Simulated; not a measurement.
Born–Oppenheimer molecular dynamics of C$_{3}$H$_{4}$BrCl (9 atoms, charge 0, multiplicity 1). It starts at the highest image of a converged band. Of that band: Neighbouring images differ by up to 1.8 eV, so the band resolves the path poorly. A vibrational analysis at the climbing image gives one clearly imaginary mode, 1761i cm⁻¹: a first-order saddle point.

These are results of an electronic-structure code, RKS r2SCAN-D4/def2-SVP, not measurements.

```json
{"ensemble": "NVE (velocity Verlet)", "time step": "0.5 fs", "steps asked": "200", "starting velocities drawn for": "100 K", "seed": "5196"}
```

Frames 5 fs apart, positions in Å, forces in eV/Å.

Velocities at 0.0 fs (Å/ps):

```
C 1.77 -1.77 4.16
C -2.98 5.21 -1.77
C 0.57 -1.80 3.77
Cl 0.06 1.81 -0.64
Br -0.07 -0.57 -0.58
H 4.92 -7.47 -6.60
H 1.11 -6.98 8.21
H -0.55 -14.49 -4.03
H 5.79 -9.06 -2.79
```

```xyz
9
Properties=species:S:1:pos:R:3:forces:R:3 time_fs=0.0 energy_less_start_eV=0.000 T=100
C 0.215 0.337 1.157 0.00 0.00 -0.01
C -0.694 0.208 0.078 0.02 -0.01 -0.01
C 0.114 -0.342 -0.953 -0.02 0.02 0.01
Cl 0.387 -2.111 -1.007 0.00 -0.01 0.00
Br -0.162 0.333 -2.757 0.00 0.00 0.00
H -0.074 0.171 2.210 0.00 0.00 0.00
H 0.994 1.109 1.059 0.00 0.00 0.00
H -1.759 0.471 0.025 0.00 0.00 0.00
H 1.068 -0.222 0.171 0.00 0.00 0.00
9
Properties=species:S:1:pos:R:3:forces:R:3 time_fs=5.0 energy_less_start_eV=0.033 T=64
C 0.220 0.328 1.172 -0.76 0.00 -0.56
C -0.703 0.232 0.072 0.74 -0.50 0.71
C 0.117 -0.350 -0.934 0.18 0.46 -0.05
Cl 0.387 -2.103 -1.010 -0.08 -0.34 0.02
Br -0.162 0.330 -2.760 0.06 -0.02 0.09
H -0.063 0.127 2.219 -0.08 0.04 0.06
H 1.014 1.084 1.094 0.07 -0.05 -0.09
H -1.785 0.413 0.006 0.11 0.15 0.10
H 1.083 -0.255 0.149 -0.22 0.25 -0.28
9
Properties=species:S:1:pos:R:3:forces:R:3 time_fs=10.0 energy_less_start_eV=-0.082 T=192
C 0.211 0.319 1.178 -1.37 0.56 0.35
C -0.699 0.246 0.079 0.32 -0.68 1.07
C 0.125 -0.348 -0.916 1.03 0.73 0.03
Cl 0.386 -2.096 -1.013 -0.32 -0.68 0.01
Br -0.163 0.327 -2.763 0.15 0.05 0.20
H -0.070 0.099 2.233 -0.13 0.31 -0.26
H 1.047 1.039 1.108 0.09 -0.48 -0.16
H -1.788 0.387 0.013 0.11 0.00 0.23
H 1.056 -0.235 0.044 0.12 0.20 -1.47
9
Properties=species:S:1:pos:R:3:forces:R:3 time_fs=15.0 energy_less_start_eV=-1.504 T=1761
C 0.174 0.323 1.190 -1.79 1.37 0.71
C -0.688 0.247 0.110 0.53 -0.84 1.60
C 0.153 -0.332 -0.900 -0.17 0.45 -2.21
Cl 0.384 -2.095 -1.016 -0.80 -0.98 0.11
Br -0.162 0.324 -2.764 0.20 0.19 0.28
H -0.123 0.145 2.221 -0.51 0.65 0.47
H 1.120 0.872 1.081 0.46 -1.16 -0.22
H -1.776 0.346 0.075 -0.10 -0.65 0.28
H 1.077 -0.155 -0.413 2.19 0.97 -1.01
9
Properties=species:S:1:pos:R:3:forces:R:3 time_fs=20.0 energy_less_start_eV=-2.220 T=2552
C 0.109 0.352 1.220 1.72 0.86 2.42
C -0.666 0.230 0.165 0.37 -1.28 -1.02
C 0.194 -0.304 -0.920 3.35 1.04 -3.13
Cl 0.376 -2.099 -1.018 -0.50 0.03 0.48
Br -0.162 0.322 -2.766 -1.11 0.31 -0.77
H -0.265 0.336 2.269 0.22 0.54 -0.52
H 1.233 0.457 1.028 -1.45 -0.49 0.72
H -1.768 0.180 0.187 0.37 -0.20 -0.29
H 1.357 0.081 -1.115 -2.98 -0.82 2.11
9
Properties=species:S:1:pos:R:3:forces:R:3 time_fs=25.0 energy_less_start_eV=-1.830 T=2116
C 0.071 0.396 1.290 1.28 -0.69 0.72
C -0.634 0.188 0.203 1.09 -1.10 -2.45
C 0.281 -0.262 -0.996 -2.04 -1.14 0.21
Cl 0.365 -2.103 -1.017 0.18 0.60 0.21
Br -0.165 0.321 -2.770 -2.16 0.57 -2.05
H -0.377 0.646 2.249 0.17 -0.12 0.30
H 1.085 -0.044 1.133 0.02 1.32 1.04
H -1.704 -0.028 0.232 -0.27 0.68 -0.75
H 1.192 0.187 -1.361 1.74 -0.12 2.78
9
Properties=species:S:1:pos:R:3:forces:R:3 time_fs=30.0 energy_less_start_eV=-1.974 T=2277
C 0.055 0.428 1.376 -0.90 -1.34 -1.13
C -0.582 0.126 0.197 1.13 0.23 -0.72
C 0.330 -0.242 -1.069 1.11 0.04 2.93
Cl 0.355 -2.103 -1.015 0.53 0.51 -0.15
Br -0.173 0.321 -2.779 -1.02 0.54 -1.00
H -0.438 0.918 2.248 0.12 -0.90 -0.39
H 0.917 -0.271 1.467 0.74 1.62 0.31
H -1.672 -0.079 0.114 0.28 1.12 -0.45
H 1.397 0.296 -1.013 -1.98 -1.82 0.61
9
Properties=species:S:1:pos:R:3:forces:R:3 time_fs=35.0 energy_less_start_eV=-1.727 T=2008
C 0.026 0.433 1.440 -0.68 -2.01 -2.53
C -0.508 0.069 0.175 0.63 1.97 0.65
C 0.372 -0.239 -1.079 2.48 -0.72 5.01
Cl 0.349 -2.100 -1.014 0.46 0.11 -0.43
Br -0.185 0.323 -2.791 0.04 0.52 0.13
H -0.498 1.014 2.194 -0.85 -0.38 0.13
H 0.904 -0.125 1.861 0.19 1.10 -0.91
H -1.587 0.119 -0.102 0.43 0.66 0.46
H 1.494 0.173 -0.587 -2.71 -1.25 -2.51
9
Properties=species:S:1:pos:R:3:forces:R:3 time_fs=40.0 energy_less_start_eV=-1.796 T=2082
C -0.017 0.403 1.459 -0.66 0.09 -0.94
C -0.423 0.052 0.166 -0.87 3.55 1.21
C 0.435 -0.257 -1.009 -5.54 -3.06 -0.54
Cl 0.345 -2.096 -1.015 0.18 -0.60 -0.48
Br -0.196 0.327 -2.803 0.83 0.29 1.37
H -0.711 0.983 2.123 -0.07 -0.82 -0.69
H 0.935 0.269 2.053 -0.41 -0.31 -1.40
H -1.401 0.454 -0.213 0.18 -0.58 0.95
H 1.297 -0.163 -0.560 6.36 1.44 0.53
9
Properties=species:S:1:pos:R:3:forces:R:3 time_fs=45.0 energy_less_start_eV=-1.555 T=1819
C -0.072 0.372 1.458 0.05 1.21 0.23
C -0.352 0.101 0.178 -0.53 2.25 0.05
C 0.455 -0.328 -0.926 4.98 -1.12 -0.76
Cl 0.343 -2.096 -1.020 -0.21 -0.90 -0.13
Br -0.206 0.331 -2.811 0.77 0.03 1.67
H -0.960 0.793 1.941 0.25 0.06 0.54
H 0.889 0.598 1.950 -0.01 -1.16 -0.08
H -1.212 0.678 -0.140 -1.33 -0.91 -0.28
H 1.798 -0.243 -0.676 -3.97 0.54 -1.24
9
Properties=species:S:1:pos:R:3:forces:R:3 time_fs=50.0 energy_less_start_eV=-1.852 T=2139
C -0.129 0.365 1.463 0.14 1.48 1.68
C -0.295 0.195 0.186 -1.49 0.13 -3.14
C 0.556 -0.419 -0.856 -2.88 0.91 -1.82
Cl 0.340 -2.103 -1.025 -0.10 -1.33 0.47
Br -0.213 0.336 -2.814 0.51 0.01 1.18
H -1.127 0.602 1.866 0.92 0.57 1.10
H 0.846 0.675 1.829 0.24 -1.07 1.18
H -1.264 0.661 -0.111 0.06 -1.57 -0.76
H 1.543 -0.195 -1.060 2.60 0.87 0.09
9
Properties=species:S:1:pos:R:3:forces:R:3 time_fs=55.0 energy_less_start_eV=-1.524 T=1783
C -0.180 0.386 1.492 1.46 0.83 -1.07
C -0.266 0.290 0.145 -1.36 -2.28 0.01
C 0.631 -0.490 -0.819 0.97 4.71 -3.14
Cl 0.336 -2.118 -1.027 0.15 -1.37 0.64
Br -0.219 0.340 -2.814 -0.04 0.14 0.21
H -1.117 0.536 2.031 0.25 0.44 0.33
H 0.830 0.502 1.945 -0.70 -0.64 0.33
H -1.323 0.321 -0.237 0.83 -0.11 0.04
H 1.560 0.020 -1.459 -1.55 -1.72 2.65
```

Of the whole run (100 fs, mean temperature of the second half 1871 K): The conserved energy stayed within 1.2 meV per atom of its start (net change 0.048 meV per atom), so the integration is sound. The system heated up, since it started high on the potential surface and ran downhill. A run of 0.1 ps of so small a system gives no equilibrium averages. The orbitals stay closed-shell, which can raise the energy where a bond breaks towards radicals; this wasn't checked here.

The run took 4.4 min on 2 threads of AMD EPYC 9R45 96-Core Processor (Zen 5), with other jobs on the host, peak memory 0.2 GiB.
